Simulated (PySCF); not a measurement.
Species: C₇H₉N (charge +1 and doublet state).
Cartesian coordinates in Å at the GFN2-xTB level; atoms count from 1:
```xyz
17
C7H9N angstrom
C     -2.1786   -0.1739   -0.7830
C     -1.3793   -0.5934    0.4403
C      0.0642   -0.1533    0.3010
C      0.5150    0.9382    1.0292
C      1.8458    1.3321    0.8685
N      2.6021    0.6792    0.0480
C      2.2449   -0.3463   -0.6595
C      0.9324   -0.8099   -0.5598
H     -1.8002   -0.6354   -1.6909
H     -3.2154   -0.4825   -0.6409
H     -2.1850    0.9073   -0.9095
H     -1.3924   -1.6803    0.5433
H     -1.8094   -0.1507    1.3384
H     -0.1143    1.4884    1.7116
H      2.2560    2.1731    1.4119
H      2.9701   -0.8153   -1.3105
H      0.6372   -1.6653   -1.1481
```

The hyperfine couplings belong to this conformer and change with its torsions.

The species is `CCC1=CC=N[CH][CH+]1` [radical] (charge +1).

Method used: UKS B3LYP, pcH-1 on C H N, non-relativistic, mean-field spin-orbit, GIAO in PySCF. Isolated species at its GFN2-xTB geometry (one conformer only). A GFN2-xTB geometry isn't a minimum of the functional, and hyperfine couplings can be far from their values at a DFT geometry, by a factor of two or more for some ions and for spin on atoms past the first row. No stability test was run, so a lower SCF solution isn't excluded.

Question: The isotropic 1H couplings, averaged over equivalent nuclei, are +103.1, +29.5, +2.7, -1.3 MHz. Assign them to H9/H10/H11; H12/H13; H14/H17; H15/H16.

Answer: 
| site | a_iso (MHz) | ρ(0) (bohr⁻³) | position | distance from N6 (Å) | bound to | spin population there | largest \|T\| (MHz) |
| --- | --- | --- | --- | --- | --- | --- | --- |
| H9/H10/H11 | +2.7 | +0.0006 | 6 bonds from N6 | 5.26 | C1 | 0.00 | 1.3 |
| H12/H13 | -1.3 | -0.0003 | 5 bonds from N6 | 4.67 | C2 | +0.02 | 2.0 |
| H14/H17 | +29.5 | +0.0066 | 3 bonds from N6 | 3.29 | C4/C8 | +0.09 | 7.7 |
| H15/H16 | +103.1 | +0.0231 | 2 bonds from N6 | 2.05 | C5/C7 | -0.02 | 16.0 |

ρ(0) is the spin density at the nucleus and T the dipolar tensor; entries for several nuclei are means. The largest Mulliken spin populations are on N6 (+0.78), C4 (+0.09) and C8 (+0.09). No atom but N6 exceeds +0.15.

β density exceeds α density at some nuclei, such as C3 (-0.0105), C5/C7 (-0.0097) and C1 (-0.0020), spin density in bohr⁻³. In a single determinant that takes different orbitals for the two spins, that is spin polarisation.

Means are taken over nuclei equivalent by connectivity, which assumes that they swap fast. The three 1H nuclei of mean +2.7 MHz run from 0.0 to 6.6 MHz in the frozen geometry.

The SMILES `CCC1=CC=N[CH][CH+]1` draws the unpaired electron on C7, whose computed spin population is only -0.02.

The PySCF run behind this (17 atoms in its input) took 65 s of wall time on one thread (processor not recorded).
